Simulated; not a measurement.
Reaction: HBN (linear, hydrogen on boron; SMILES B=[N], doublet) → HBN- (SMILES B=[N-]) (an electron is taken up)
Each species at its own B3LYP-D3(BJ)/def2-TZVP minimum.

Total energies in hartree. Radicals and triplets start from unrestricted determinants; spin-orbit coupling is neglected. Cores are frozen in correlated methods. No relativity. The UHF reference of HBN (B=[N], doublet) is spin-contaminated (<S^2> up to 0.03 over the pure value in the sets run).

```csv
species,HF/aug-cc-pVTZ,CCSD(T)/aug-cc-pVTZ,HF/aug-cc-pVQZ,CCSD(T)/aug-cc-pVQZ,CCSDT(Q)/aug-cc-pVTZ
"1: HBN (SMILES B=[N], doublet)",-79.66137,-79.94619,-79.66615,-79.96477,-79.94791
2: HBN- (SMILES B=[N-]),-79.70378,-80.05455,-79.70869,-80.07488,-80.05619
```

Work out the adiabatic electron affinity (electronic), positive where energy is released in eV: take Hartree-Fock from aug-cc-pVQZ, extrapolate the CCSD(T) correlation energy as X^-3 (X = 3, 4), and add CCSDT(Q) - CCSD(T) in aug-cc-pVTZ. 1 hartree = 27.211 eV.


Species 1: correlation (64·(-0.29862) - 27·(-0.28482))/37 = -0.30869; step -0.00172; E1 = -79.66615 + (-0.30869) + (-0.00172) = -79.97656
Species 2: correlation (64·(-0.36619) - 27·(-0.35077))/37 = -0.37744; step -0.00164; E2 = -79.70869 + (-0.37744) + (-0.00164) = -80.08777
+1·E1 -1·E2 = 0.11121 hartree = 3.03 eV.
